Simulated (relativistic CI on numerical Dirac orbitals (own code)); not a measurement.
# Mc49+: q coefficients and field-shift factors

These numbers are calculated, not measured: Dirac-Coulomb-Breit CI, separate exchange-only KLI orbitals for each configuration, derivatives by finite differences, unscaled Slater integrals, QED left out (own radial code, finite nucleus).

Configuration list (outside the closed core [Kr] 4d10 4f14): 5s2 5p4, 5s2 5p3 5d, 5s 5p5, 5s2 5p2 5d2, 5p6, 5s2 5p3 5f, 5s 5p4 5d, 5s2 5p2 5f2. Levels of other configurations are missing.

With x = (α/α₀)² − 1 an excitation energy changes as ω = ω₀ + qx; K = 2q/ω₀ is the relative enhancement. Terms are leading LS components, so labels can repeat. The field-shift factor is F = δν/δ⟨r²⟩ for the transition from the lowest level.

Lowest level 5s2 5p4 3P_2.

| Level | ω₀ (cm⁻¹) | q (cm⁻¹) | K | F (GHz/fm²) |
| --- | --- | --- | --- | --- |
| 5s2 5p4 1S_0 | 68423 | 1603 | 0.0468 | 23.4 |
| 5s2 5p3 5d 3D°_2 | 1454138 | 90150 | 0.124 | 471 |
| 5s2 5p3 5d 3P°_0 | 1475115 | 90110 | 0.122 | 480 |
| 5s2 5p3 5d 3D°_1 | 1485962 | 97400 | 0.131 | 415 |
| 5s2 5p3 5d 3F°_3 | 1486454 | 92610 | 0.125 | 487 |
| 5s2 5p3 5d 3F°_4 | 1875932 | 512900 | 0.547 | 682 |
| 5s2 5p3 5d 3D°_2 | 1919504 | 530900 | 0.553 | 536 |
| 5s2 5p3 5d 3D°_3 | 2003210 | 524100 | 0.523 | 649 |
| 5s2 5p3 5d 3D°_1 | 2029806 | 526300 | 0.519 | 631 |
| 5s2 5p4 3P_1 | 2561293 | 4.745e+06 | 3.71 | -11800 |
| 5s2 5p4 1D_2 | 2590474 | 4.726e+06 | 3.65 | -11800 |
| 5s2 5p2 5d2 3F_2 | 2915277 | 207800 | 0.143 | 782 |
| 5s2 5p2 5d2 3P_0 | 2982017 | 212300 | 0.142 | 783 |

At this charge energies of transitions that change n are usually good to better than 1 %, and those within a shell (Δn = 0) to a few per cent.
